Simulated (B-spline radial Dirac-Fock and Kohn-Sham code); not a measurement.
Cf⁺: N5-O23O23 lines in intermediate coupling

System: Cf⁺ in the configuration 1s2 2s2 2p6 3s2 3p6 3d10 4s2 4p6 4d10 4f14 5s2 5p6 5d10 5f11 6s2 6p6 (not the ground configuration).

Level of theory: Dirac-Fock (average of configuration) total-energy differences with a finite nucleus, the Breit interaction including its frequency dependence, and self-energy and vacuum-polarisation corrections; a radial B-spline solver. The two-hole levels come from diagonalising the Coulomb interaction among the jj configurations; intensities are independent-particle Coulomb rates. Kinetic energies are from the vacuum level. No correlation. Open outer shells are spectators and are not coupled to the holes.

```tsv
kinetic energy (eV)	J	leading jj holes (weight)	leading LS term (weight)	intensity (%)
225.7	0	O2O2 (1.00)	³P0 (0.64)	6.5
310.4	2	O2O3 (1.00)	¹D2 (0.69)	69.6
313.5	1	O2O3 (1.00)	³P1 (1.00)	2.7
389.7	0	O3O3 (1.00)	¹S0 (0.64)	1.8
395.7	2	O3O3 (1.00)	³P2 (0.69)	19.4
```

The strongest line, by its leading LS label ¹D2, lies at 310.4 eV. The mean weight of the leading component is 1.00 in jj and 0.73 in LS coupling, so jj labels describe these levels better.

Values without a named source are computed, but for edge energies of neutral atoms, which are taken from tables.
